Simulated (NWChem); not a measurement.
System meant: InH3O2F2; SMILES of its parts O.[OH][In]([F])[F]

The following NWChem deck was run.

```
start job
memory heap 200 mb stack 900 mb global 1100 mb
geometry units angstroms noautoz
  In    -0.065182     0.181472     0.159320
  F      1.361967    -1.074682     0.741571
  F      0.555779     1.703408    -0.892217
  O     -1.819911     0.092288     1.085227
  H     -2.286318     0.935498     1.044127
  O     -0.234054    -1.670955    -1.179732
  H     -1.011256    -2.218772    -1.005706
  H      0.504729    -2.061603    -0.665994
end
basis spherical
  * library def2-svp
end
dft
  xc xpbe96 cpbe96
  iterations 150
  mulliken
end
task dft energy
```

End of the output:

```
             Grid Information
             ----------------
          Grid used for XC integration:  medium
          Radial quadrature: Mura-Knowles
          Angular quadrature: Lebedev.
          Tag              B.-S. Rad. Rad. Pts. Rad. Cut. Ang. Pts.
          ---              ---------- --------- --------- ---------
          In                  1.55      123           9.0       590
          F                   0.50       49          11.0       434
          O                   0.60       49          11.0       434
          H                   0.35       45          11.0       434
          Grid pruning is: on
          Number of quadrature shells:   454
          Spatial weights used:  Erf1

          Convergence Information
          -----------------------
          Convergence aids based upon iterative change in
          total energy or number of iterations.
          Levelshifting, if invoked, occurs when the
          HOMO/LUMO gap drops below (HL_TOL):  1.00D-02
          DIIS, if invoked, will attempt to extrapolate
          using up to (NFOCK): 10 stored Fock matrices.

                    Damping( 0%)  Levelshifting(0.5)       DIIS
                  --------------- ------------------- ---------------
          dE  on:    start            ASAP                start
          dE off:    2 iters        150 iters           150 iters

      Screening Tolerance Information
      -------------------------------
          Density screening/tol_rho:  1.00D-10
          AO Gaussian exp screening on grid/accAOfunc:  14
          CD Gaussian exp screening on grid/accCDfunc:  20
          XC Gaussian exp screening on grid/accXCfunc:  20
          Schwarz screening/accCoul:  1.00D-08

      Superposition of Atomic Density Guess
      -------------------------------------

      charge =      49.0 In (Indium)

      symmetry species            s     p     d     f
      number of basis functions =10     7     6
      number of cont. functions = 4     4     2
      number of closed shells   = 5     3     2
      number of open shells     = 0     1     0
      open shell occupation     = 0     1     0
 ------------------------------------------------------------------------
 atomscf:atomd: error in atom scf                   0
 ------------------------------------------------------------------------
 ------------------------------------------------------------------------
  current input line :
    21: task dft energy
 ------------------------------------------------------------------------
 ------------------------------------------------------------------------
 This error has not yet been assigned to a category
 ------------------------------------------------------------------------
 For more information see the NWChem manual at https://nwchemgit.github.io

0:atomscf:atomd: error in atom scf:Received an Error in Communication
```

Question: What is wrong, and how is it mended?

Answer: The run crashed. Cause: the def2 basis of a heavy element holds valence functions alone and wants its effective core potential (without it all electrons must fit into that basis). This input runs:
```
start job
memory heap 200 mb stack 900 mb global 1100 mb
geometry units angstroms noautoz
  In    -0.065182     0.181472     0.159320
  F      1.361967    -1.074682     0.741571
  F      0.555779     1.703408    -0.892217
  O     -1.819911     0.092288     1.085227
  H     -2.286318     0.935498     1.044127
  O     -0.234054    -1.670955    -1.179732
  H     -1.011256    -2.218772    -1.005706
  H      0.504729    -2.061603    -0.665994
end
basis spherical
  * library def2-svp
end
ecp
  In library def2-ecp
end
dft
  xc xpbe96 cpbe96
  iterations 150
  mulliken
end
task dft energy
```
It converges to -541.52626 Ha (PBE/def2-SVP with def2 effective core potentials on In).
